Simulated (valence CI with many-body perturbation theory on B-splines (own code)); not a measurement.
**Ds5+: calculated level list**

Calculated by valence CI with perturbative core correlation (CI+MBPT): five valence electrons over a frozen Dirac-Fock core [Rn] 5f14, radial functions for each j: 7 s, 7 p, 8 d, 6 f, 4 g, 1 h, with the one-electron correlation potential Σ1, the two-electron term Σ2, the three-electron term Σ3, Breit, model QED; selected CI, second order for the rest, scaled by the run's own slope (own B-spline code, finite nucleus).

No measured spectrum was set against this ion. As an estimate, terms of the open shell hold to 2 to 4 % of their energy, and close levels can change places; different configurations can be misplaced against each other by 1,000 to 8,000 cm⁻¹. Among the levels kept, up to 1800 cm⁻¹ of a level comes from second order outside the variational space, and about a tenth of that is noise between levels of different J, which matters for small intervals.

Levels 91 to 135 of 208, with energies above the lowest level, (6d3/2^4 6d5/2) J=5/2. "Leading %" is the weight of the configuration and term that name the level; weights of strongly mixed levels are sums over their largest components and can fall short. In the jj column 3d3/2^4 stands for four electrons in 3d with j = 3/2. Lifetimes count E1, E2, E3, M1 and M2 decay at the calculated energies, and are blank where another channel may lead or the interval is too uncertain; long ones can be off by a factor of two.

| No. | Configuration | Term | J | E (cm⁻¹) | Leading % | Second component | Lifetime | Leading jj |
| --- | --- | --- | --- | --- | --- | --- | --- | --- |
| 91 | 6d⁴7s | ²F | 5/2 | 128310 | 30 | 28 % 6d⁴7s ²D | 968 μs | 6d3/2 6d5/2^3 7s (67 %) |
| 92 | 6d³7s² | ²G | 7/2 | 129270 | 31 | 25 % 6d³7s² ⁴F | 1.40 ms | 6d3/2^2 6d5/2 7s^2 (54 %) |
| 93 | 6d⁴7s | ²G | 9/2 | 130760 | 40 | 21 % 6d³7s² ²H | 1.18 ms | 6d3/2^2 6d5/2 7s^2 (44 %) |
| 94 | 6d⁴7s | ²G | 7/2 | 130960 | 24 | 24 % 6d⁴7s ⁴F | 1.22 ms | 6d3/2 6d5/2^3 7s (67 %) |
| 95 | 6d⁴7s | ²D | 3/2 | 132290 | 30 | 28 % 6d³7s² ⁴P | 37.0 μs | 6d3/2^2 6d5/2 7s^2 (38 %) |
| 96 | 6d⁴7s | ²P | 1/2 | 132410 | 31 | 22 % 6d⁴7s ²S | 127 μs | 6d3/2 6d5/2^3 7s (53 %) |
| 97 | 6d⁴7s | ²F | 5/2 | 132600 | 33 | 22 % 6d⁴7s ⁴F | 953 μs | 6d3/2 6d5/2^3 7s (64 %) |
| 98 | 6d⁴7s | ⁴P | 3/2 | 133860 | 32 | 24 % 6d⁴7s ²P | 120 μs | 6d3/2 6d5/2^3 7s (66 %) |
| 99 | 6d⁴7s | ²S | 1/2 | 134490 | 36 | 31 % 6d⁴7s ⁴P | 127 μs | 6d3/2^2 6d5/2^2 7s (34 %) |
| 100 | 6d⁴7p | ⁶F° | 5/2 | 135090 | 29 | 14 % 6d⁴7p ⁴F° | 1.10 ns | 6d3/2^3 6d5/2 7p1/2 (78 %) |
| 101 | 6d⁴7s | ²G | 9/2 | 135790 | 51 | 12 % 6d³7s² ²H | 976 μs | 6d3/2 6d5/2^3 7s (54 %) |
| 102 | 6d⁴7p | ²G° | 9/2 | 137240 | 21 | 14 % 6d⁴7p ⁴I° | 1.24 ns | 6d3/2^3 6d5/2 7p1/2 (91 %) |
| 103 | 6d⁴7p | ⁴F° | 7/2 | 137540 | 19 | 12 % 6d⁴7p ⁴G° | 973 ps | 6d3/2^3 6d5/2 7p1/2 (84 %) |
| 104 | 6d⁴7p | ⁴P° | 3/2 | 137680 | 30 | 28 % 6d⁴7p ⁶D° | 462 ps | 6d3/2^3 6d5/2 7p1/2 (69 %) |
| 105 | 6d⁴7s | ²D | 5/2 | 139720 | 43 | 36 % 6d⁴7s ²F | 888 μs | 6d3/2 6d5/2^3 7s (61 %) |
| 106 | 6d⁴7s | ²F | 7/2 | 139750 | 36 | 25 % 6d⁴7s ²G | 763 μs | 6d3/2 6d5/2^3 7s (56 %) |
| 107 | 6d⁴7s | ²G | 9/2 | 141050 | 39 | 36 % 6d⁴7s ⁴F | 718 μs | 6d5/2^4 7s (75 %) |
| 108 | 6d⁴7s | ²P | 3/2 | 142210 | 49 | 25 % 6d⁴7s ²D | 284 μs | 6d3/2 6d5/2^3 7s (54 %) |
| 109 | 6d⁴7p | ⁴D° | 7/2 | 144030 | 20 | 8 % 6d⁴7p ⁶P° | 318 ps | 6d3/2^3 6d5/2 7p1/2 (85 %) |
| 110 | 6d⁴7p | ⁴P° | 5/2 | 145260 | 18 | 14 % 6d⁴7p ⁶P° | 271 ps | 6d3/2^3 6d5/2 7p1/2 (72 %) |
| 111 | 6d⁴7s | ²P | 1/2 | 147280 | 46 | 19 % 6d³7s² ⁴P | 34.8 μs | 6d3/2 6d5/2^3 7s (56 %) |
| 112 | 6d⁴7s | ²F | 7/2 | 148500 | 46 | 11 % 6d⁴7s ²G | 523 μs | 6d5/2^4 7s (67 %) |
| 113 | 6d³7s² | ⁴P | 5/2 | 149250 | 57 | 18 % 6d³7s² ²D | 66.6 μs | 6d3/2^2 6d5/2 7s^2 (58 %) |
| 114 | 6d³7s² | ⁴F | 9/2 | 152300 | 49 | 41 % 6d³7s² ²H | 393 μs | 6d3/2 6d5/2^2 7s^2 (85 %) |
| 115 | 6d³7s² | ²G | 7/2 | 152560 | 38 | 27 % 6d³7s² ⁴F | 166 μs | 6d3/2 6d5/2^2 7s^2 (60 %) |
| 116 | 6d⁴7p | ²D° | 3/2 | 153890 | 22 | 18 % 6d⁴7p ⁶F° | 803 ps | 6d3/2^2 6d5/2^2 7p1/2 (71 %) |
| 117 | 6d⁴7s | ²D | 3/2 | 153950 | 60 | 10 % 6d⁴7s ²P | 370 μs | 6d5/2^4 7s (51 %) |
| 118 | 6d⁴7p | ⁶F° | 1/2 | 154930 | 39 | 26 % 6d⁴7p ⁴D° | 586 ps | 6d3/2^2 6d5/2^2 7p1/2 (87 %) |
| 119 | 6d⁴7p | ⁶F° | 5/2 | 155020 | 26 | 25 % 6d⁴7p ²F° | 741 ps | 6d3/2^2 6d5/2^2 7p1/2 (80 %) |
| 120 | 6d³7s7p | ⁶G° | 3/2 | 156540 | 28 | 14 % 6d³7s7p ⁴F° | 1.64 ns | 6d3/2^3 7s 7p1/2 (54 %) |
| 121 | 6d⁴7s | ²D | 5/2 | 156640 | 53 | 16 % 6d⁴7s ²F | 280 μs | 6d5/2^4 7s (49 %) |
| 122 | 6d⁴7p | ⁴H° | 7/2 | 156740 | 24 | 15 % 6d⁴7p ²G° | 547 ps | 6d3/2^2 6d5/2^2 7p1/2 (85 %) |
| 123 | 6d⁴7p | ⁴I° | 9/2 | 158160 | 30 | 14 % 6d⁴7p ⁴F° | 672 ps | 6d3/2^2 6d5/2^2 7p1/2 (92 %) |
| 124 | 6d³7s² | ²P | 1/2 | 160080 | 52 | 26 % 6d³7s² ⁴P | 81.6 μs | 6d3/2 6d5/2^2 7s^2 (77 %) |
| 125 | 6d³7s² | ²H | 11/2 | 160350 | 95 |  | 672 μs | 6d3/2 6d5/2^2 7s^2 (95 %) |
| 126 | 6d³7s² | ⁴P | 3/2 | 160900 | 35 | 29 % 6d³7s² ²D | 46.0 μs | 6d3/2 6d5/2^2 7s^2 (75 %) |
| 127 | 6d⁴7p | ⁴G° | 5/2 | 162050 | 10 | 9 % 6d³7s7p ⁶G° | 703 ps | 6d3/2^2 6d5/2^2 7p1/2 (50 %) |
| 128 | 6d⁴7p | ⁴H° | 7/2 | 162130 | 26 | 13 % 6d⁴7p ⁶P° | 386 ps | 6d3/2^2 6d5/2^2 7p1/2 (88 %) |
| 129 | 6d⁴7p | ⁴I° | 11/2 | 162990 | 32 | 18 % 6d⁴7p ⁴H° | 704 ps | 6d3/2^2 6d5/2^2 7p1/2 (96 %) |
| 130 | 6d⁴7p | ⁴D° | 3/2 | 165200 | 24 | 24 % 6d³7s7p ⁶G° | 724 ps | 6d3/2^2 6d5/2^2 7p1/2 (51 %) |
| 131 | 6d⁴7p | ⁴P° | 1/2 | 165210 | 23 | 18 % 6d⁴7p ⁶D° | 337 ps | 6d3/2^2 6d5/2^2 7p1/2 (71 %) |
| 132 | 6d⁴7p | ⁴G° | 5/2 | 165360 | 8 | 8 % 6d⁴7p ²F° | 291 ps | 6d3/2^2 6d5/2^2 7p1/2 (62 %) |
| 133 | 6d³7s² | ²F | 5/2 | 166400 | 33 | 32 % 6d³7s² ²D | 22.5 μs | 6d3/2 6d5/2^2 7s^2 (61 %) |
| 134 | 6d⁴7p | ⁴G° | 9/2 | 166590 | 23 | 12 % 6d⁴7p ²H° | 430 ps | 6d3/2^2 6d5/2^2 7p1/2 (92 %) |
| 135 | 6d⁴7p | ²I° | 13/2 | 166720 | 36 | 30 % 6d⁴7p ²K° | 750 ps | 6d3/2^2 6d5/2^2 7p1/2 (94 %) |

Where two levels of one J and parity lie close, their mixing, g and order are uncertain.

Time and hardware: the run behind this took 16 min of wall time on one thread of Intel Xeon at 2.3 GHz. The host was shared, so the time is rough.
